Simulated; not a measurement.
Rh0.5-, 45.5 electrons, occupied as [Kr] 4d(up 4, down 4) 5s(up 1, down 0.5) (fractional occupations, a model configuration).

All-electron calculation, scalar-relativistic Kohn-Sham, PBEsol, spin-polarised, spherical densities, point nucleus. Program: a radial shooting solver on a logarithmic mesh with Libxc functionals.

Energy parts (Ry):
part                        energy
total                  -9563.56339
kinetic                 9903.86089
electron-nucleus      -23100.25901
Hartree                 3905.13115
exchange-correlation    -272.29642

Orbitals (lengths in bohr, moments of r in powers of bohr):
| orbital | occ. | eigenvalue (Ry) | <1/r> |
|---|---|---|---|
| 1s up | 1 | -1692.102 | 47.03 |
| 1s down | 1 | -1692.102 | 47.03 |
| 2s up | 1 | -245.1279 | 10.65 |
| 2s down | 1 | -245.1280 | 10.65 |
| 2p up | 3 | -219.7008 | 10.32 |
| 2p down | 3 | -219.7009 | 10.32 |
| 3s up | 1 | -43.58911 | 3.708 |
| 3s down | 1 | -43.58879 | 3.708 |
| 3p up | 3 | -35.23156 | 3.532 |
| 3p down | 3 | -35.23125 | 3.532 |
| 3d up | 5 | -21.85798 | 3.306 |
| 3d down | 5 | -21.85784 | 3.306 |
| 4s up | 1 | -5.81775 | 1.403 |
| 4s down | 1 | -5.81820 | 1.403 |
| 4p up | 3 | -3.46103 | 1.253 |
| 4p down | 3 | -3.46100 | 1.253 |
| 4d up | 4 | -0.19958 | 0.8553 |
| 4d down | 4 | -0.19238 | 0.8616 |
| 5s up | 1 | -0.12225 | 0.3685 |
| 5s down | 0.5 | -0.09696 | 0.3665 |

The highest occupied level is 5s down at -1.319 eV. Summed over all electrons, <r^2> = 62.08 bohr^2, which gives a Langevin (diamagnetic) susceptibility term of -49.2 x 10^-6 cm^3/mol. Spin moment in Bohr magnetons: 0.5. The density falls to 0.001 e/bohr^3 at r = 4.71 bohr.

The run behind this took 0.3 s of wall time on one thread (processor not recorded).
